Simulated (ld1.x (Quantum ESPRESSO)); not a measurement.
**Mo (Z = 42): RRKJ pseudisation with LDA (PZ), non-relativistic reference atom.**

ld1.x (Quantum ESPRESSO) 7.5 was run on this input:

```
&input
   title='Mo', zed=42., rel=0, dft='PZ', iswitch=3,
   config='[Kr] 4d5 5s1 5p0',
   nld=3, rlderiv=3.10, eminld=-5.0, emaxld=5.0, deld=0.02
 /
 &inputp
   pseudotype=2, tm=.false., lloc=2,
   nlcc=.true., rcore=0.35,
   file_pseudopw='Mo.UPF', file_wfcaegen='ae.wfc', file_wfcncgen='nc.wfc', file_beta='beta', file_chi='chi'
 /
3
5S  1  0   1.00   0.00  2.85  2.85  0.0
4P  2  1   6.00   0.00  0.50  0.50  0.0
4D  3  2   5.00   0.00  1.95  1.95  0.0
 &test
   configts(1)='4p6 4d5 5s1 5p0'
 /
```

Command:

```bash
ld1.x < Mo.in > Mo.out
```

Resulting log (shortened: banner, matrices, multipoles, cross overlaps and the repeated all-electron block are left out):

```
[... start of the log left out ...]
     s(1S/1S) =  1.000000  <r> =   0.0363  <r2> =    0.0018  r(max) =   0.0241
     s(2S/2S) =  1.000000  <r> =   0.1589  <r2> =    0.0297  r(max) =   0.1336
     s(2P/2P) =  1.000000  <r> =   0.1361  <r2> =    0.0226  r(max) =   0.1054
     s(3S/3S) =  1.000000  <r> =   0.4417  <r2> =    0.2233  r(max) =   0.3965
     s(3P/3P) =  1.000000  <r> =   0.4364  <r2> =    0.2214  r(max) =   0.3819
     s(4S/4S) =  1.000000  <r> =   1.1348  <r2> =    1.4620  r(max) =   1.0124
     s(4P/4P) =  1.000000  <r> =   1.2484  <r2> =    1.7918  r(max) =   1.0777
     s(3D/3D) =  1.000000  <r> =   0.4148  <r2> =    0.2068  r(max) =   0.3206
     s(4D/4D) =  1.000000  <r> =   1.9697  <r2> =    4.9030  r(max) =   1.3666
     s(5S/5S) =  1.000000  <r> =   3.6729  <r2> =   15.5259  r(max) =   3.0414
     s(5P/5P) =  1.000000  <r> =   5.2246  <r2> =   32.1832  r(max) =   4.1055

     ------------------------ End of All-electron run ------------------------

     --------------------- Generating NC pseudopotential ---------------------

      Generating local pot.: lloc=2, matching radius rcloc =   1.9500

      Computing core charge for nlcc:

       r > 0.35 : true rho core
       r < 0.35 : rho core = a sin(br)/r    a= 151.66  b=   5.80

      Integrated core pseudo-charge :  21.49
     Message from routine compute phi:
     negative determinant

      ld=   0.096533 f2ae -0.308683 faenor  0.285134
           0        1230        1229   100.71858912216196

 %%%%%%%%%%%%%%%%%%%%%%%%%%%%%%%%%%%%%%%%%%%%%%%%%%%%%%%%%%%%%%%%%%%%%%%%%%%%%%
     Error in routine compute_chi (1):
     n is too large
 %%%%%%%%%%%%%%%%%%%%%%%%%%%%%%%%%%%%%%%%%%%%%%%%%%%%%%%%%%%%%%%%%%%%%%%%%%%%%%

     stopping ...
```

The run stopped because the Bessel-function wave could not be built (negative determinant in compute_phi), and the routine for χ then failed on it.

The run took about 0.06 s on one core of a shared server CPU.
